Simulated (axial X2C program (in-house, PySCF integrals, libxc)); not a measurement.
Low determinants of Cm

Calculated with an axial X2C code built on PySCF integrals, basis dyall-cv3z (cores contracted in-house), spin-free (one-electron X2C) and two-component (2c, atomic mean-field Coulomb and Gaunt terms). Energies in eV from the lowest row of each column (rows without correlated energies are left out; n/a marks j-coupled starts, which PBE0 does not hold); electrons by l are Mulliken totals of the Hartree–Fock solution, and PBE0 can relax to another configuration under the same block occupation. Coupled cluster uses truncated natural virtuals with an MP2 remainder. Frozen shells in the correlated columns: 5 s, 4 p, 3 d, 1 f.

The low spin-free determinants:

| electrons by l | M_S, M_L | HF | MP2 | CCSD(T) | PBE0 |
| --- | --- | --- | --- | --- | --- |
| s14 p30 d31 f21 | 4, 0 | 0.01 | 0.00 | 0.00 | 0.00 |
| s14 p30 d31 f21 | 4, 1 | 0.07 | 0.02 | 0.00 | 0.05 |
| s13.9 p30 d31 f21 | 4, 2 | 0.00 | 0.02 | 0.01 | 0.07 |
| s14 p30 d30 f22 | 3, 0 | 2.78 | 0.37 | 0.86 | 0.11 |
| s14 p30 d30 f22 | 3, 3 | 2.79 | 0.37 | 0.88 | 0.33 |
| s14 p30 d30 f22 | 3, 1 | 2.83 | 0.39 | 0.88 | 0.15 |
| s14 p30 d30 f22 | 3, 2 | 2.87 | 0.42 | 0.90 | 0.16 |

And the two-component ones:

```
     electrons by l  2M_J    HF   MP2  CCSD(T)  PBE0
s13.9 p30 d31.1 f21     4  0.00  0.00     0.00  0.00
    s14 p30 d31 f21     6  0.15  0.06     0.05  0.07
    s14 p30 d31 f21     8  0.16  0.15     0.13  0.13
s13.9 p30 d31.1 f21    10  0.26  0.31     0.26  0.29
  s13.9 p30 d31 f21    12  0.35  0.49     0.44  0.47
    s14 p30 d30 f22    12  2.54  0.18     0.66  0.04
    s14 p30 d30 f22    10  2.78  0.39     0.85  0.05
    s14 p30 d30 f22     8  2.89  0.51     0.97  0.20
```

Tabulated ground level (NIST Atomic Spectra Database): J = 2; in such heavy atoms levels mix terms and configurations.

Single determinants need not be terms or J levels, so several rows can belong to one term; PBE0 has no current term and treats spin collinearly, and Hartree–Fock breaks spherical symmetry, which spreads rows that should be degenerate. The search is wide but not exhaustive and can miss a configuration; gaps between s and d configurations can be off by some tenths of an eV with this basis and core.

The run took 11 min on 1 thread of Arm Neoverse V1 (shared host).
